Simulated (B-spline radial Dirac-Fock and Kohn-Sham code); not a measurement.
Method: independent-particle radiative and Coulomb Auger rates from relativistic LDA hole-state orbitals, with Dirac-Fock energies. Computed with a radial atomic solver. Free neutral atoms.

Problem. Order these holes by fluorescence yield, smallest first.
A. Tc K (1s)
B. Mt M5 (3d5/2)
C. K L3 (2p3/2)
D. Ac M4 (3d3/2)
E. Am L3 (2p3/2)

Solution. C (0.000186), D (0.0420), B (0.0846), E (0.467), A (0.779).
